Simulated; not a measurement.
Reactions of `[SiH3][O][Zn][Cl]`.

Program: an electronic-structure code. Geometries: PBE0-D4/def2-TZVP. ΔE: electronic, gas phase. CBS: MP2 limit from def2 TZ/QZ plus the TZ coupled-cluster correction, frozen cores. Functionals use def2-TZVPP. Elements past krypton have def2 core potentials. For Sn outer-core shells are correlated without core-valence functions, which leaves a few kJ/mol of doubt a bond. Scalar relativity is left out up to krypton. Each species was taken in one conformer, which may not be the lowest.

```json
{"reaction": "`[SiH3][O][Zn][Cl]` + `OC(F)F` → `[OH][Zn][O][SiH3]` + `FC(F)Cl`", "PBE0-D4 (eV)": "1.45"}
{"reaction": "`[SiH3][O][Zn][Cl]` + `CCO` → `CC[O][Zn][Cl]` + `O[SiH3]`", "PBE0-D4 (eV)": "0.28"}
{"reaction": "`[SiH3][O][Zn][Cl]` + `COB(N)OC` → `[NH2][Zn][O][SiH3]` + `COB(Cl)OC`", "PBE0-D4 (eV)": "1.20"}
{"reaction": "`[SiH3][O][Zn][Cl]` + `[CH3][SnH2][F]` → `[SiH3][O][ZnH]` + `[F][SnH2][CH2]Cl`", "PBE0-D4 (eV)": "1.98"}
```

Q: Give the CCSD(T)/CBS values in the same order. (Best estimate.)

A: The calculation gave: 1.41, 0.31, 1.22, 2.10 eV.

Largest T1 diagnostic: 0.016, for `[OH][Zn][O][SiH3]`.

Wall times of runs on species here (5 to 14 atoms): PBE0-D4/def2-TZVPP single point (13 runs), 1 to 4.8 s each; PBE0-D4/def2-TZVP vibrational analysis (13 runs), 22 s to 3.7 min each. They ran on 2 to 8 threads of various Arm Neoverse and Intel Xeon processors (where recorded). Some hosts were shared, so the times are rough. The program was a development build.
